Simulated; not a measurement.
Es, 99 electrons, occupied as [Rn] 5f11 7s2. Method: non-relativistic Kohn-Sham, PBEsol, spin-polarised, spherical densities, point nucleus; open shells are filled with parallel spins first (spin-orbit coupling, left out, can overturn this in heavy ions); relativity is left out, which matters for an element this heavy; computed with a radial shooting solver on a logarithmic mesh with Libxc functionals.

Normalised radial functions P(r) = r R(r), r in bohr:

r	6p down	5f up
0.0007058	0.0004	0.0000
0.0008282	0.0006	0.0000
0.0009797	0.0008	0.0000
0.00115	0.0012	0.0000
0.00136	0.0016	0.0000
0.001596	0.0022	0.0000
0.001873	0.0030	0.0000
0.002216	0.0041	0.0000
0.0026	0.0055	0.0000
0.003076	0.0075	0.0000
0.003609	0.0101	0.0000
0.00427	0.0137	0.0000
0.005011	0.0181	0.0000
0.00588	0.0239	0.0000
0.006956	0.0317	0.0000
0.008162	0.0410	0.0001
0.009656	0.0531	0.0002
0.01133	0.0669	0.0003
0.0134	0.0838	0.0005
0.01573	0.1018	0.0010
0.01846	0.1205	0.0017
0.02184	0.1391	0.0031
0.02562	0.1530	0.0054
0.03031	0.1594	0.0095
0.03557	0.1531	0.0160
0.04208	0.1285	0.0271
0.04938	0.0847	0.0438
0.05795	0.0209	0.0689
0.06855	-0.0613	0.1076
0.08044	-0.1408	0.1589
0.09516	-0.2036	0.2296
0.1117	-0.2199	0.3115
0.1321	-0.1715	0.4059
0.155	-0.0610	0.4905
0.1819	0.0893	0.5500
0.2152	0.2375	0.5597
0.2525	0.3075	0.4950
0.2987	0.2561	0.3345
0.3506	0.0848	0.0970
0.4147	-0.1652	-0.2142
0.4866	-0.3728	-0.5247
0.5711	-0.4536	-0.7963
0.6756	-0.3460	-0.9898
0.7928	-0.0811	-1.0622
0.9378	0.2788	-1.0259
1.101	0.5963	-0.9117
1.302	0.8177	-0.7459
1.528	0.8874	-0.5767
1.793	0.8292	-0.4192
2.121	0.6743	-0.2804
2.489	0.4910	-0.1789
2.944	0.3106	-0.1036
3.455	0.1783	-0.0573
4.087	0.0873	-0.0283
4.796	0.0382	-0.0131
5.628	0.0141	-0.0054
6.658	0.0040	-0.0018
7.813	0.0009	-0.0005
9.242	0.0002	-0.0001
10.85	0.0000	0.0000
12.83	0.0000	0.0000
15.06	0.0000	0.0000

6p down: eigenvalue -22.353 eV, 4 radial nodes at r = 0.0606, 0.166, 0.372, 0.825 bohr, <r> = 1.76 bohr, 90 % of the charge inside 2.56 bohr. 5f up: eigenvalue -13.953 eV, 1 radial node at r = 0.370 bohr, <r> = 1.05 bohr, 90 % of the charge inside 1.66 bohr.

Run time: the run behind this took 4.3 s of wall time on one thread (processor not recorded).
